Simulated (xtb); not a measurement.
xtb input:

```bash
xtb mol.xyz --gfn 1 --sp --chrg 0 --uhf 0
```
mol.xyz:
```
4

Zr     0.02771711    -0.22005480     0.34240036
O     -0.05811868    -1.65909430    -0.67111565
O      0.70364923     1.37833465    -0.58152725
O     -0.78411610     1.38103364    -0.45935892
```

Task: Predict the final energy.

Result: -15.42043 Eh (GFN1-xTB).
